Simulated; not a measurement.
Task: All-electron atom: Cn I in [Rn] 5f14 6d10 7s1 7p1 (a chosen configuration; the ground configuration is not known). Method: Dirac Kohn-Sham, PBE, spin-unpolarised, spherical densities, point nucleus; open shells are shared between the two j in proportion to 2j + 1; computed with a radial shooting solver on a logarithmic mesh with Libxc functionals.

Spin-orbit splittings of the eigenvalues, e(l+1/2) - e(l-1/2), with zeta = 2 splitting/(2l+1) and mean radii in bohr:

| shell | occ. | splitting (eV) | zeta (eV) | <r> j=l-1/2 | <r> j=l+1/2 |
|---|---|---|---|---|---|
| 2p | 6 | 10910 | 7272 | 0.03114 | 0.04462 |
| 3p | 6 | 2638 | 1759 | 0.09848 | 0.1225 |
| 3d | 10 | 447.3 | 178.9 | 0.1044 | 0.1109 |
| 4p | 6 | 751.2 | 500.8 | 0.2243 | 0.2682 |
| 4d | 10 | 120.3 | 48.14 | 0.2596 | 0.2711 |
| 4f | 14 | 35.38 | 10.11 | 0.2504 | 0.2558 |
| 5p | 6 | 214.6 | 143.0 | 0.4606 | 0.5468 |
| 5d | 10 | 30.12 | 12.05 | 0.5785 | 0.6041 |
| 5f | 14 | 6.305 | 1.802 | 0.7034 | 0.7205 |
| 6p | 6 | 44.13 | 29.42 | 0.9930 | 1.232 |
| 6d | 10 | ? | ? | 1.646 | 1.791 |
| 7p | 1 | 2.623 | 1.748 | 3.138 | 4.774 |

Estimate the 6d splitting.

Result: 3.243 eV (zeta = 1.297 eV).

Time and hardware: the run behind this took 0.29 s on one thread (processor not recorded).
